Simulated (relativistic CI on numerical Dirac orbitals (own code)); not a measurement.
Mc3+: what numerical and physical settings do to a radial Dirac CI calculation

Reference input:

```
atom Mc  Z=115  charge=3  electrons=112
nucleus A=290  rms_radius_fm=6.1036
hamiltonian dirac-coulomb  breit=on  qed=on  c_scale=1
orbitals kli  potential=per-configuration
slater_scale 1
correlation none
mixing on
grid step=0.0125 r_max=80.9
scf mixing=0.4 start=green max_iterations=150 tolerance=2e-08 node_fill=0.05
configurations
  [Rn] 5f14 6d10 7s2
  [Rn] 5f14 6d10 7s 7p
  [Rn] 5f14 6d10 7p2
end
```

Computed lowest total energy -50795.10938 Ha, first excitation 72209.4 cm⁻¹, 39 SCF steps. Runs with settings changed; * marks those that are bad on purpose:

| Changed | Outcome | Lowest level | ΔE (Ha) | First excitation (cm⁻¹) | SCF steps | Message |
| --- | --- | --- | --- | --- | --- | --- |
| Breit term off | converged | 7s² ¹S0 | -88.8 | 71681.1 | 39 |  |
| QED terms off | converged | 7s² ¹S0 | -62.7 | 72783.0 | 39 |  |
| Breit term off, iteration limit 20, Slater scale 0.6 | converged | 7s² ¹S0 | -88.8 | 75107.1 | 39 |  |
| charge 4 * | refused |  |  |  | 0 | configuration [Rn] 5f14 6d10 7s2 has 112 electrons, the ion has 111 |
| end of the grid at 6.47 bohr * | not converged |  |  |  | 13 | orbital 6p3/2 not found |

With so few configurations and no correlation, terms lie too far apart (by 10 to 50 % near neutrality), their order can be wrong, and levels of other configurations are missing.
